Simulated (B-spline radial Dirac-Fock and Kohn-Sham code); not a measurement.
These are calculated numbers from a radial atomic solver; the model is ΔSCF Dirac-Fock with Breit, self-energy and vacuum polarisation, finite nucleus, configuration average. Free atoms and ions in their tabulated ground configurations, energies from the vacuum level.

Question: Order these levels by binding energy, lowest first.
A. Os⁷⁺ 5s
B. Lv 6s
C. Rn⁶⁺ 5d3/2
D. Pr⁵⁺ 4d3/2
E. Os⁷⁺ 5p1/2
F. Bi²⁺ 5p3/2

Answer: F (122.5 eV), C (127.1 eV), E (163.3 eV), D (198.5 eV), A (201.9 eV), B (206.0 eV).
